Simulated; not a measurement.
Saddle point of C2H7NSi, singlet (C₂H₃N (CC#N) + SiH₄ → C₂H₇NSi (CC=N[SiH3]); bonds formed: Si1–N6, H2–C7; bonds broken: Si1–H2), PBE0-D4/def2-TZVP structure:

Si1  (-0.445, 0.853, -1.384)
H2  (-0.469, -0.543, -0.521)
H3  (0.676, 0.782, -2.348)
H4  (-1.601, 0.244, -2.164)
H5  (-1.066, 2.141, -0.974)
N6  (0.894, 1.139, 0.146)
C7  (0.450, 0.070, 0.466)
C8  (0.399, -0.979, 1.500)
H9  (0.706, -1.940, 1.084)
H10  (-0.617, -1.077, 1.887)
H11  (1.074, -0.690, 2.307)
(Å)

Energies are electronic, without zero-point energy. Barriers and step energies count from the start structure reached by relaxing down the imaginary mode; all methods use the PBE0-D4 structures, on which another method's saddle can fall below an end. Basis: def2-TZVPP, with def2-QZVPP for the basis limit; cores frozen in the correlated methods. B3LYP uses VWN-RPA correlation. Extrapolation: Hartree–Fock as exp(−7.88 √X), correlation as X^−2.97.

```json
{"method": "SPW92", "barrier (eV)": "1.585", "step energy (eV)": "-1.228"}
{"method": "PBE-D4", "barrier (eV)": "1.943", "step energy (eV)": "-0.858"}
{"method": "BLYP-D4", "barrier (eV)": "2.244", "step energy (eV)": "-0.685"}
{"method": "r2SCAN-D4", "barrier (eV)": "2.048", "step energy (eV)": "-0.872"}
{"method": "B97M-V", "barrier (eV)": "2.130", "step energy (eV)": "-0.826"}
{"method": "PBE0-D4", "barrier (eV)": "2.051", "step energy (eV)": "-0.930"}
{"method": "B3LYP-D4", "barrier (eV)": "2.308", "step energy (eV)": "-0.766"}
{"method": "r2SCAN0-D4", "barrier (eV)": "2.117", "step energy (eV)": "-0.932"}
{"method": "BHLYP-D4", "barrier (eV)": "2.440", "step energy (eV)": "-0.840"}
{"method": "CAM-B3LYP-D4", "barrier (eV)": "2.370", "step energy (eV)": "-0.811"}
{"method": "wB97X-V", "barrier (eV)": "?", "step energy (eV)": "-0.806"}
{"method": "wB97M-V", "barrier (eV)": "?", "step energy (eV)": "-0.773"}
{"method": "B2PLYP", "barrier (eV)": "2.407", "step energy (eV)": "-0.672"}
{"method": "PBE-QIDH", "barrier (eV)": "2.211", "step energy (eV)": "-0.865"}
{"method": "RPA on PBE", "barrier (eV)": "2.407", "step energy (eV)": "-0.560"}
{"method": "HF", "barrier (eV)": "2.971", "step energy (eV)": "-0.565"}
{"method": "MP2", "barrier (eV)": "?", "step energy (eV)": "-0.636"}
{"method": "CCSD", "barrier (eV)": "2.508", "step energy (eV)": "-0.639"}
{"method": "CCSD(T)", "barrier (eV)": "2.403", "step energy (eV)": "-0.646"}
```

(1) Fill in the withheld barriers. (To be estimated.)

T1 diagnostic: at most 0.016.

Results:

(1) The calculation gives: wB97X-V 2.299; MP2 2.413; wB97M-V 2.258 eV. Each is the energy of the saddle less that of the start structure, by the same method.

For comparison, the barrier by CCSD(T) at an estimated basis limit (MP2 extrapolated from triple and quadruple zeta, plus CCSD(T) − MP2 in triple zeta) is 2.332 eV.

For scale, one of the runs: CCSD(T)/def2-TZVPP, 233 basis functions, launched by `dft run in.yaml --threads 4 --pin off --events-out ev --progress --plain --max-ram 9574MiB`. The run took 81 s on 4 CPU threads of an Arm Neoverse V2 (shared host), with 4.1 GiB of host memory at its peak.
